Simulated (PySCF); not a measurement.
**Fe(OCMe2)(CO)4, C$_{7}$H$_{6}$FeO$_{5}$**

Cartesian coordinates in Å; atom numbers follow the order of the lines, from 1:
```xyz
19

Fe    0.021   -0.797   -1.490
O    -0.402   -0.411    0.603
C    -0.209    0.421    1.473
C    -0.754    0.231    2.858
C     0.570    1.678    1.225
H     0.070    0.043    3.544
H    -1.264    1.133    3.191
H    -1.436   -0.614    2.885
H    -0.115    2.449    0.872
H     1.306    1.505    0.439
H     1.055    2.038    2.127
C    -1.502   -0.918   -2.385
O    -2.416   -1.029   -3.072
C     1.760   -0.952   -1.777
O     2.860   -1.064   -2.092
C     0.190    0.787   -2.245
O     0.328    1.754   -2.852
C    -0.022   -2.562   -1.556
O    -0.039   -3.693   -1.749
```

Computed, not measured: GIAO KT3/def2-SVP (def2-TZVP on Fe) magnetisability, rotational g tensor and spin-rotation constants, non-relativistic, gas phase in PySCF. Geometry: GFN2-xTB.

Give the nuclear spin-rotation constants along the inertial axes (H = +C I·J) beside the isotropic shieldings.

Rotational constants 0.7719, 0.4945, 0.4682 GHz. A star marks the isotopologue with that one atom substituted, in its own axes.
```csv
atom,isotope,Caa (kHz),Cbb (kHz),Ccc (kHz),mean (kHz),σ (ppm)
H6,1H,-0.056,-0.060,-0.002,-0.040,29.8
H7,1H,-0.025,-0.055,-0.024,-0.035,29.7
H8,1H,-0.076,0.009,-0.055,-0.041,30.2
H9,1H,-0.090,-0.040,-0.002,-0.044,30.0
H10,1H,-0.026,-0.033,-0.044,-0.034,29.9
H11,1H,0.006,-0.054,-0.044,-0.030,29.8
Fe1,57Fe*,0.590,0.532,0.509,0.544,-2897.2
O2,17O*,-0.661,-0.257,0.014,-0.302,-148.8
C3,13C*,0.393,0.246,0.097,0.245,-5.3
C4,13C*,0.120,0.062,0.074,0.086,164.4
C12,13C*,0.329,0.254,0.111,0.231,4.2
O13,17O*,-0.305,-0.207,-0.092,-0.201,-15.4
```
For the geometry as given, no vibrational averaging.

The PySCF run behind this (19 atoms in its input) took 15 min (wall time) on one thread of Intel Xeon at 2.5 GHz, with a peak memory of 1.5 GiB. The host was shared, so the time is rough.
